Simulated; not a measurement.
Coulomb parameter of the 5f shell of the nobelium ion No3+ in the model configuration [Rn] 5f11.5 7s1.5, as a second difference U = [E(n + 0.25) + E(n - 0.25) - 2 E(n)] / (0.25)^2 with all orbitals relaxed. "Bare": the charge of the atom changes with n. "Screened": the 7s shell takes up the change at fixed total charge, which measures U(5f,5f) + U(7s,7s) - 2 U(5f,7s). Method: Dirac Kohn-Sham, PBE, spin-unpolarised, spherical densities, point nucleus; open shells are shared between the two j in proportion to 2j + 1; computed with a radial shooting solver on a logarithmic mesh with Libxc functionals.

| case | configuration | E - E(n) (eV) |
|---|---|---|
| start | [Rn] 5f11.5 7s1.5 | 0.000 |
| bare +0.25 | [Rn] 5f11.75 7s1.5 | -11.244 |
| bare -0.25 | [Rn] 5f11.25 7s1.5 | 12.326 |
| screened +0.25 | [Rn] 5f11.75 7s1.25 | -4.535 |
| screened -0.25 | [Rn] 5f11.25 7s1.75 | 4.878 |

U(bare) = 17.311 eV, U(screened by 7s) = 5.482 eV.

Time and hardware: 5 timed runs behind this needed 0.32 to 0.45 s of wall time each (median 0.34 s), on one thread (processor not recorded).
